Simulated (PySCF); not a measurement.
Levels along the 31-electron series

One electron added to the closed shell [Ar] 3d10 4s2: EOM-EA-CCSD calculated with PySCF 2.14, two-component X2C-1e with screened spin-orbit coupling, each ion in its own even-tempered basis, [Ar] frozen, the virtual space cut to natural spinors and corrected at second order; no Breit or QED terms. Binding energy of 4p1/2 and energies of the other levels above it, in eV.

| ion | 4p1/2 binding | 4p3/2 − 4p1/2 | NIST ionisation energy |
| --- | --- | --- | --- |
| Sb²⁰⁺ | 584.94 | 12.606 | 584 ± 4 (t) |
| Cs²⁴⁺ | 791.24 | 19.577 | 791 ± 4 (t) |
| Pr²⁸⁺ | 1028.6 | 28.970 | 1028 ± 4 (t) |
| Eu³²⁺ | 1297.4 | 41.535 | 1296 ± 4 (t) |
| Ho³⁶⁺ | 1598.8 | 57.944 | 1598 ± 5 (t) |
| Lu⁴⁰⁺ | 1933.6 | 79.102 | 1933 ± 4 (t) |
| Re⁴⁴⁺ | 2303.0 | 105.97 | 2302 ± 4 (t) |
| Au⁴⁸⁺ | 2708.8 | 139.76 | 2708 ± 4 (t) |
| Bi⁵²⁺ | 3152.8 | 181.98 | 3151 ± 4 (t) |
| Ra⁵⁷⁺ | 3764.2 | 249.08 | 3762 ± 6 (t) |
| Cm⁶⁵⁺ | 4884.8 | 399.85 | 4880 ± 30 (t) |
| Fm⁶⁹⁺ | 5518.1 | 501.51 | 5510 ± 50 (t) |
| Rf⁷³⁺ | 6206.1 | 626.29 | 6200 ± 90 (t) |

Each ion has its own basis, which adds noise of up to about 0.1 % of the binding energies along the series.

The 4p interval goes from 12.61 to 626.3 eV, as Z to the power 5.48; a hydrogen-like ion gives 4, and the power is higher where the screened charge Z − σ still grows faster than Z or where Zα is large.

NIST values marked (s) are semi-empirical, (t) theoretical.

Cost: 12 of the runs behind this (PySCF) needed 4 to 20 s of wall time each (median 13 s), on one thread of various AMD EPYC, Arm Neoverse and Intel Xeon processors. The hosts were shared, so the times are rough. Work shared with other runs, such as the integrals, isn't counted.
